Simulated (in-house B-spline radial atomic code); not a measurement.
Inner levels of nobelium as electrons are removed. A shift is the extra binding of the orbital against the neutral atom ([Rn] 5f14 7s2). The density at the nucleus is averaged over the nuclear charge. Computed with a B-spline radial code for spherical atoms: Dirac-Hartree-Fock, jj configuration that fills j = l - 1/2 first, finite nuclei.

A number in brackets counts the electrons of a j subshell.

| ion | configuration | shift of 3p3/2 (eV) | shift of 4p1/2 (eV) | shift of 3p1/2 (eV) | radius of 3p3/2 (bohr) | radius of 4p1/2 (bohr) | radius of 3p1/2 (bohr) | Σ<r²> (bohr²) | change of density at nucleus (bohr⁻³) |
| --- | --- | --- | --- | --- | --- | --- | --- | --- | --- |
| No57+ | [Kr] 4d3/2(4) 4d5/2(5) | 2975.12 | 2699.15 | 3007.02 | 0.13581 | 0.25 | 0.11596 | 1.7531 | -16325 |
| No58+ | [Kr] 4d3/2(4) 4d5/2(4) | 3076.92 | 2785.69 | 3111.99 | 0.13566 | 0.24919 | 0.11587 | 1.6542 | -14065.7 |
| No59+ | [Kr] 4d3/2(4) 4d5/2(3) | 3179.55 | 2872.82 | 3217.88 | 0.13552 | 0.24839 | 0.11579 | 1.5572 | -11769.9 |
| No60+ | [Kr] 4d3/2(4) 4d5/2(2) | 3283.04 | 2960.56 | 3324.68 | 0.13537 | 0.24759 | 0.1157 | 1.462 | -9437.2 |
| No61+ | [Kr] 4d3/2(4) 4d5/2(1) | ? | ? | ? | ? | ? | ? | ? | ? |
| No62+ | [Kr] 4d3/2(4) | 3492.52 | 3137.82 | 3541 | 0.13506 | 0.24599 | 0.11552 | 1.2766 | -4662.2 |
| No63+ | [Kr] 4d3/2(3) | ? | ? | ? | ? | ? | ? | ? | ? |
| No64+ | [Kr] 4d3/2(2) | ? | ? | ? | ? | ? | ? | ? | ? |
| No65+ | [Kr] 4d3/2(1) | 3821.44 | 3389.73 | 3877.6 | 0.1346 | 0.24353 | 0.11522 | 1.023 | 3499.3 |
| No66+ | [Ar] 3d10 4s2 4p6 | 3932.81 | 3474.81 | 3991.63 | 0.13444 | 0.24272 | 0.11511 | 0.94148 | 6300.8 |

Task: Fill in the row of No61+.

Result: shift of 3p3/2 (eV): 3387.36; shift of 4p1/2 (eV): 3048.89; shift of 3p1/2 (eV): 3432.38; radius of 3p3/2 (bohr): 0.13522; radius of 4p1/2 (bohr): 0.24679; radius of 3p1/2 (bohr): 0.11561; Σ<r²> (bohr²): 1.3684; change of density at nucleus (bohr⁻³): -7068.1.

Task: Fill in the row of No63+.

Result: shift of 3p3/2 (eV): 3601.3; shift of 4p1/2 (eV): 3221.24; shift of 3p1/2 (eV): 3652.28; radius of 3p3/2 (bohr): 0.13491; radius of 4p1/2 (bohr): 0.24517; radius of 3p1/2 (bohr): 0.11542; Σ<r²> (bohr²): 1.1905; change of density at nucleus (bohr⁻³): -1982.2.

Task: Fill in the row of No64+.

Result: shift of 3p3/2 (eV): 3710.94; shift of 4p1/2 (eV): 3305.21; shift of 3p1/2 (eV): 3764.48; radius of 3p3/2 (bohr): 0.13476; radius of 4p1/2 (bohr): 0.24435; radius of 3p1/2 (bohr): 0.11532; Σ<r²> (bohr²): 1.106; change of density at nucleus (bohr⁻³): 738.4.

Timing: 11 timed runs behind this took 0.35 to 2.5 s of wall time each (median 0.55 s), on one thread (processor not recorded).
